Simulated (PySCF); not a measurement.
Isomers of C5H15GeN, one conformer each; single-point electronic energies without zero-point terms and without any empirical dispersion term.

Computed with PySCF at PBE0/pcSseg-1, non-relativistic, each on one gas-phase PBE0-D3(BJ)/def2-SVP geometry that isn't relaxed in the solvent. The solvent is an IEF-PCM continuum (van der Waals radii × 1.2). Only the electrostatic response of the medium enters. Spin–orbit coupling is left out although an atom past zinc is present.

```
             isomer  relative energy, gas (kJ/mol)  dipole (D)
`C([NH][GeH3])CCCC`                            0.0        0.85
 `CCCC[N](C)[GeH3]`                           30.1        0.60
```

Task: How do the relative energies look in benzene (ε = 2.271)?

Result: 
| isomer | relative energy, solvent (kJ/mol) | E(solvent) − E(gas) (kJ/mol) | dipole in solvent (D) |
| --- | --- | --- | --- |
| `C([NH][GeH3])CCCC` | 0.0 | -4.3 | 0.95 |
| `CCCC[N](C)[GeH3]` | 31.6 | -2.7 | 0.67 |

The order is unchanged. Conformers: `[CH3:1][CH2:2][CH2:3][CH2:4][CH2:5][NH:6][GeH3:7]` with C1–C2–C3–C4 180°, C2–C3–C4–C5 180°, C3–C4–C5–N6 -179°, C4–C5–N6–Ge7 162°; `[CH3:1][CH2:2][CH2:3][CH2:4][N:5]([CH3:6])[GeH3:7]` with C1–C2–C3–C4 179°, C2–C3–C4–N5 174°, C3–C4–N5–C6 -172°. `C([NH][GeH3])CCCC` gains most from the continuum, and it has the largest gas-phase dipole. The gains span 1.6 kJ/mol, the gas-phase energies 30.1 kJ/mol.

Cost: 4 timed runs behind this (PBE0/pcSseg-1 NMR shielding; inputs of 22 atoms) took 39 to 89 s of wall time each, on one thread of Arm Neoverse N1 or Arm Neoverse V1. The hosts were shared with other jobs, which can slow a run.
